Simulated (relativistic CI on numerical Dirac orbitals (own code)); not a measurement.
Method of calculation: Dirac-Coulomb-Breit CI, orbitals from a KLI potential per configuration, a model potential for QED, unscaled Slater integrals (own radial code, finite nucleus).

Configuration list (outside the closed core [Kr] 4d10 4f14): 5s²5p⁶5d³, 5s²5p⁶5d²5f, 5s²5p⁵5d⁴, 5s²5p⁶5d²5g, 5s²5p⁶5d²6s, 5s²5p⁵5d³5f, 5s5p⁶5d⁴, 5s²5p⁶5d5f6s, 5s²5p⁶5d²6p, 5s²5p⁵5d³5g, 5s5p⁶5d³5f, 5s²5p⁶5d6s6p, 5s²5p⁶5d5f5g, 5s²5p⁶5d²6d, 5s²5p⁵5d³6s, 5s5p⁶5d³5g, 5s²5p⁶5d5g6p, 5s²5p⁶5d²6f, 5s²5p⁶5d²7s, 5s²5p⁶5d²7p, 5s²5p⁶5d²6g, 5s5p⁶5d²5f6s, 5s²5p⁶5d²7d, 5s²5p⁶5d5f², 5s²5p⁶5f³, 5s²5p⁶5f²5g, 5s²5p⁶5f²6s, 5s²5p⁵5d5f³, 5s²5p⁶5d6s², 5s²5p⁶5f6s², 5s²5p⁶5g6s², 5s²5p⁵5d5f6s², 5s²5p⁶5d6p², 5s²5p⁶5f6p², 5s²5p⁶5g6p², 5s²5p⁶6s6p², 5s²5p⁵5d5f6p². Double excitations out of closed p, d and f shells are left out; levels of such configurations are missing from the list, as are those of other unlisted configurations, and high levels can miss mixing partners. These lack a partner that the ground configuration has and come out too high: 5s²5p⁶5d²6p, 5s²5p⁵5d³5g, 5s5p⁶5d³5f, 5s²5p⁶5d²6d, 5s²5p⁵5d³6s.

At this charge energies of transitions that change n are usually good to better than 1 %, and those within a shell (Δn = 0) to a few per cent. Terms inside the open d or f shell come out 10 to 20 % too wide with unscaled integrals.

Outline of the computed level scheme of Db XXXV. Lowest level of each configuration: 5s²5p⁶5d³ ⁴F3/2 at 0.000 eV; 5s²5p⁵5d⁴ ⁴P°3/2 at 144.540 eV.

Some strong electric-dipole decays among the lowest 45 levels: 5s²5p⁵5d⁴ ⁴D°1/2 → 5s²5p⁶5d³ ⁴F3/2 (6.6e+11 s⁻¹); 5s²5p⁵5d⁴ ²D°3/2 → 5s²5p⁶5d³ ⁴F3/2 (4.0e+11 s⁻¹); 5s²5p⁵5d⁴ ⁴G°5/2 → 5s²5p⁶5d³ ⁴F3/2 (2.9e+11 s⁻¹); 5s²5p⁵5d⁴ ⁴D°5/2 → 5s²5p⁶5d³ ⁴P3/2 (1.9e+10 s⁻¹); 5s²5p⁵5d⁴ ⁴D°7/2 → 5s²5p⁶5d³ ⁴F5/2 (1.6e+10 s⁻¹); 5s²5p⁵5d⁴ ⁴F°9/2 → 5s²5p⁶5d³ ²H9/2 (6.3e+09 s⁻¹); 5s²5p⁵5d⁴ ⁴G°11/2 → 5s²5p⁶5d³ ²H9/2 (4.7e+09 s⁻¹).

LS names give the leading component of a level, which can be under half, so a name can repeat, a term be missing and a line seem to break the LS rules.

Cost: the run behind this needed 18 s (wall time) on one thread of Intel Xeon Platinum 8375C (Ice Lake). The host was shared, so the time is rough.
